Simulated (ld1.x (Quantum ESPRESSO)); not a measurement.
# zinc: PAW pseudisation with Wu–Cohen, fully relativistic reference atom.

- Element: zinc
- Generator: ld1.x (Quantum ESPRESSO) 7.5
- Type: PAW
- Functional: Wu–Cohen
- Relativity: fully relativistic
- Frozen core: [Ne] 3s2
- Valence charge: 18
- Reference configuration: 3p6 3d10 4s0.5 4p0 (charge +1.5)
- Partial waves: 4s (bound): rcut 1.30, rcutus 1.55 bohr; 4s channel at -0.65 Ry: rcut 1.30, rcutus 1.55 bohr; 3p (bound): rcut 1.00, rcutus 1.10 bohr; 4p (bound, empty): rcut 1.00, rcutus 1.10 bohr; 3d (bound): rcut 1.40, rcutus 1.55 bohr; 3d channel at 2.05 Ry: rcut 1.40, rcutus 1.55 bohr
- Local potential: all-electron potential smoothed inside 1.05 bohr (lloc = -1)
- Core correction: Bessel-smoothed model core inside 1.05 bohr
- Augmentation charge: PSQ, radius 1.05 bohr

Open shells are filled in proportion to 2j + 1 (rel_dist='average').

All-electron outer shells of the reference configuration (Wu–Cohen, scalar-relativistic, ld1.x):

```csv
shell,level (eV),outermost node (bohr),outermost maximum (bohr)
3s,-144.12,0.28,0.59
3p,-98.46,0.25,0.59
3d,-25.19,–,0.57
4s,-18.31,0.84,1.91
4p,-11.46,0.91,2.40
```

Task: Does the generator finish with these settings?

Result: No. ld1.x (Quantum ESPRESSO) 7.5 stopped with "run_pseudo: Errors in PS-KS equation": the pseudo-atom solver did not find the valence states with the expected number of nodes, which is the usual sign of a ghost state. Before that it printed "Warning: n=1, l=0 expected 0 nodes, found 1".

The run behind this lasted 0.79 s of wall time on one thread (processor not recorded).
